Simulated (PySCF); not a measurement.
Compound: C₆H₉NS.
Structure used (PBE0-D3(BJ)/def2-SVP), in Å, numbered top down from 1:
```
atom  x, y, z in Å
C1    -2.485   -0.697    2.134
C2    -2.117   -0.395    1.021
C3    -1.675   -0.051   -0.326
N4    -0.237   -0.172   -0.496
C5     0.350   -1.470   -0.228
C6     0.506    0.891   -0.888
C7     1.983    0.638   -1.006
S8    -0.117    2.388   -1.237
H9    -2.819   -0.949    3.123
H10   -1.927    0.998   -0.562
H11   -2.193   -0.690   -1.063
H12    0.854   -1.880   -1.117
H13    1.077   -1.430    0.597
H14   -0.446   -2.164    0.069
H15    2.194   -0.153   -1.744
H16    2.481    1.560   -1.321
H17    2.409    0.309   -0.044
```

Linear response at wB97X-D/def2-SVPD (PySCF, frozen core in the response, non-relativistic). Isolated species at its PBE0-D3(BJ)/def2-SVP geometry (one conformer only).

Static isotropic polarisability: 103.99 au (15.41 Å³), principal values 78.9, 101.9, 131.2 au.

What is the polarisability at 1064 nm and at the sodium D line?

105.33 au at 1064 nm (+1.3 %), 108.66 au at 589.3 nm (+4.5 %). The rise at 589.3 nm is 3.50 times that at 1064 nm; a pure ω² law gives 3.26. The lowest singlet lies at 355 nm, shorter than both wavelengths.

What is the isotropic C6 coefficient between two such molecules, C6 = (3/π)∫α(iω)² dω?

3980 au (Eh·bohr⁶) by a ten-point quadrature over imaginary frequencies, which is 2380 eV·Å⁶ or 229 J·nm⁶/mol.

Which effective excitation energy ω̄ makes London's formula C6 = (3/4)α²ω̄ exact here?

ω̄ = 4·C6/(3α²) = 0.491 Eh = 13.4 eV. A one-pole form α(ω) = α/(1 − ω²/ω̄²) fitted to the 1064 nm value gives 10.4 eV.

How anisotropic is the static polarisability, by Δα² = ½[(α1 − α2)² + (α2 − α3)² + (α3 − α1)²]?

Δα = 45.4 au, or 0.44 of the isotropic value.

What n − 1 at the D line would an ideal gas of it have at 273.15 K and 1 atm (2.6868 × 10¹⁹ cm⁻³), by n − 1 = 2π·N·α′?

27.18 × 10⁻⁴, a formal value whether or not that pressure can be reached.

How many electrons N does the Slater–Kirkwood formula C6 = (3/4)·√N·α^(3/2) need to give this C6?

N = (4·C6/3)²/α³ = 25.0; the species has 68 electrons in all.

The pairwise dispersion term of wB97X-D wasn't added to the energies; at a given geometry it leaves orbitals and properties as they are.

The TDDFT wB97X-D/def2-SVPD run behind this (17 atoms in its input) took 82 s (wall time) on one thread (processor not recorded).
